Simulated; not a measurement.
Ideal-gas functions of AlB2H5O (`B[O][AlH][BH2]`) at 800 K and 1 bar, from a frequency run at PBE0-D4/def2-TZVP.

Molar mass 69.64 g/mol, point group Cs (symmetry number 1), electronic degeneracy 1, moments of inertia 32.756, 164.286, 188.506 u Å². Harmonic wavenumbers (cm⁻¹, unscaled): 85, 100, 145, 174, 187, 371, 538, 590, 633, 708, 854, 1006, 1056, 1152, 1244, 1461, 1923, 2514, 2566, 2588, 2642.

Use S(trans) = R[1.5 ln M + 2.5 ln T − 1.1517]; rotational temperatures θ = 24.2544 K / I; S(rot) = R[ln(√π/σ · √(T³/θAθBθC)) + 1.5]; for each mode x = 1.438777 ν̃/T, S = R[x/(eˣ − 1) − ln(1 − e⁻ˣ)] and H = RT x/(eˣ − 1); 1 cm⁻¹ = 0.0119627 kJ/mol; R = 8.31446 J/(mol·K).

Task: By hand: the entropy, in J/(mol·K).

Result: Translation 182.3. Rotation: θ = 0.7405, 0.1476, 0.1287 K, giving 118.3. Vibration, mode by mode: 23.94, 22.59, 19.51, 18.01, 17.41, 11.83, 8.91, 8.20, 7.67, 6.85, 5.52, 4.43, 4.13, 3.60, 3.16, 2.33, 1.20, 0.50, 0.47, 0.45, 0.42, in all 171.1. Electronic 0.0. Sum 471.7 J/(mol·K).

Task: By hand: H − E and G − E in kJ/mol, counted from the electronic energy.

Result: Zero-point energy ½ × 22537 × 0.0119627 = 134.8; thermal vibration 63.0; translation, rotation and pV give 4 RT = 26.6. H − E = 224.4 kJ/mol, and G − E = 224.4 − 800 × 471.7/1000 = -153.0 kJ/mol.

Vibration gives 36 % of the entropy, 66.0 J/(mol·K) of it from the modes under 150 cm⁻¹: soft modes count most, and the harmonic formula is weakest for them. The sum counts one conformer and one mirror image; others add a mixing term.

Wall-clock times of runs on this molecule (9 atoms): PBE0-D4/def2-TZVP relaxation, 16 s; PBE0-D4/def2-TZVP vibrational analysis, 81 s. They ran on 2 threads of Arm Neoverse V2. The hosts were shared, so the times are rough. The program was a development build.
